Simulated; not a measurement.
Cost and result for the atomization energy of `[BH2][Al]1[NH]C[N]1C` (14 atoms, 14 bonds).

| atom | x (Å) | y (Å) | z (Å) |
| --- | --- | --- | --- |
| B1 | 2.891 | 0.306 | -1.140 |
| Al2 | 0.834 | 0.440 | -0.647 |
| N3 | -0.643 | 1.354 | -1.035 |
| C4 | -1.404 | 0.555 | -0.083 |
| N5 | -0.369 | -0.338 | 0.417 |
| C6 | -0.717 | -1.310 | 1.398 |
| H7 | 3.614 | -0.498 | -0.625 |
| H8 | 3.406 | 1.026 | -1.947 |
| H9 | -1.116 | 2.076 | -1.543 |
| H10 | -2.227 | -0.007 | -0.560 |
| H11 | -1.842 | 1.161 | 0.730 |
| H12 | 0.161 | -1.900 | 1.670 |
| H13 | -1.485 | -2.012 | 1.041 |
| H14 | -1.102 | -0.854 | 2.323 |

Total charge 0; spin multiplicity 1. Geometry: relaxed with PBE0-D4/def2-TZVP. Program: an electronic-structure code. All runs use 4 threads of a server CPU on a shared host. Times are those of one run each, without the atoms' runs, and a repeat can differ threefold. Electronic energies, without spin–orbit coupling; frozen cores. CCSD(T)/CBS adds CCSD(T) − MP2 in def2-TZVPP to the MP2 limit, and its time is that of the two runs behind it. T1 = 0.014. B3LYP takes the VWN-RPA correlation (the form of Gaussian; ORCA's B3LYP/G). HSE06 is the plane-wave form, built on full-range PBE exchange.

CCSD(T)/CBS is a level of theory with its own doubt, some kJ/mol a heavy atom from the limit and from the frozen cores, so smaller differences don't rank the functionals.

```
                             level  functions  wall time  atomization (kcal/mol)  difference from CCSD(T)/CBS  per bond
            LDA (SPW92)/def2-TZVPP        309      1.2 s                  1386.0                        182.9      13.1
   PBE-D4/def2-TZVPP (with forces)        309      2.1 s                  1235.7                         32.6       2.3
               HSE06-D4/def2-TZVPP        309      2.2 s                  1213.7                         10.6       0.8
r2SCAN-D4/def2-TZVPP (with forces)        309      2.9 s                  1208.4                          5.3       0.4
             r2SCANh-D4/def2-TZVPP        309      2.9 s                  1200.7                         -2.4      -0.2
 B3LYP-D4/def2-TZVPP (with forces)        309      3.4 s                  1211.2                          8.1       0.6
               PBE-QIDH/def2-TZVPP        309        4 s                  1199.1                         -4.0      -0.3
                ωB97X-V/def2-TZVPP        309      4.7 s                  1212.9                          9.8       0.7
                  CCSD(T)/def2-SVP        128      4.9 s                  1136.5                        -66.6      -4.8
                 B97M-V/def2-TZVPP        309      5.5 s                  1209.8                          6.7       0.5
                    MP2/def2-QZVPP        595       18 s                  1207.9                          4.8       0.3
                CCSD(T)/def2-TZVPP        309    6.4 min                  1169.1                        -34.0      -2.4
                 CCSD(T)/CBS(def2)          –    6.7 min                  1203.1                          0.0       0.0
```

The D4 term adds +10.7 kcal/mol with B3LYP and +5.7 kcal/mol with PBE0; it sums over pairs of atoms, weighted by their polarisabilities, and B3LYP, whose exchange is more repulsive, gets the larger term. From PBE to PBE0 (25 % exact exchange), in def2-TZVPP and without D4, the atomization energy moves by −21.9 kcal/mol: exact exchange takes away binding that semilocal exchange gives to molecules. In def2-TZVPP, CCSD(T) changes the Hartree–Fock value by +312.0 kcal/mol (the triples alone add +18.4 kcal/mol) and MP2 changes it by +330.5 kcal/mol; breaking electron pairs costs correlation energy, which Hartree–Fock lacks.

Wall times of runs on species here (14 atoms): PBE0-D4/def2-SVP single point, 1.2 s; r2SCAN-D4/def2-TZVPP single point, 6.5 s; r2SCANh-D4/def2-TZVPP single point, 7 s; CCSD(T)/def2-SVP single point, 12 s; MP2/def2-QZVPP single point, 31 s; CCSD(T)/def2-TZVPP single point, 21 min. They ran on 4 threads of Arm Neoverse V2. The machines were shared, so the times are rough. The program was a development build.
